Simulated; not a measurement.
CH₉BOSi₂, SMILES `COB[SiH2][SiH3]`. The species carries charge 0 and has multiplicity 1. All single points use the PBE0-D4/def2-TZVP geometry. It is one conformer, not always the lowest.

```xyz
14

C     0.608    2.572   -1.138
O    -0.184    1.487   -0.688
B     0.164    0.208   -0.889
Si   -1.015   -1.246   -0.127
Si   -0.086   -1.968    1.900
H     0.897    3.175   -0.276
H     0.010    3.186   -1.814
H     1.503    2.216   -1.656
H     1.190   -0.037   -1.475
H    -2.412   -0.793    0.133
H    -1.066   -2.428   -1.036
H     1.294   -2.484    1.681
H    -0.896   -3.053    2.519
H    -0.006   -0.836    2.864
```

Q: What is the dipole moment at ωB97M-V/def2-TZVPP? (Estimate.)

A: the program gave: 2.42 D, with components (1.00, 1.95, -1.02) D in this frame, pointing from negative to positive charge.

Q: And with PBE, r2SCAN, B3LYP? (An estimate is asked.)

A: Computed: PBE 2.38 D, r2SCAN 2.36 D, B3LYP 2.38 D.

Q: Give the Mulliken charges with ωB97M-V, PBE, B3LYP in def2-TZVPP. (Best estimate.)

A: the program gave:
```csv
atom,ωB97M-V,PBE,B3LYP
C1,-0.15,-0.12,-0.10
O2,-0.22,-0.16,-0.23
B3,0.07,0.12,0.15
Si4,0.01,0.05,0.09
Si5,0.03,0.08,0.13
H6,0.13,0.11,0.12
H7,0.13,0.11,0.12
H8,0.09,0.08,0.08
H9,0.04,-0.03,-0.01
H10,-0.02,-0.06,-0.07
H11,-0.03,-0.06,-0.08
H12,-0.02,-0.05,-0.06
H13,-0.02,-0.04,-0.06
H14,-0.02,-0.05,-0.06
```

B3LYP here is the variant with VWN-RPA as its local correlation; programs differ in this.

Wall-clock times of runs on this molecule (14 atoms): PBE0-D4/def2-TZVPP single point, 4.1 s; wB97M-V/def2-TZVPP single point, 16 s; PBE0-D4/def2-TZVP relaxation, 29 s. They ran on 4 threads of Arm Neoverse V2. The hosts were shared with other jobs. The program was a development build.
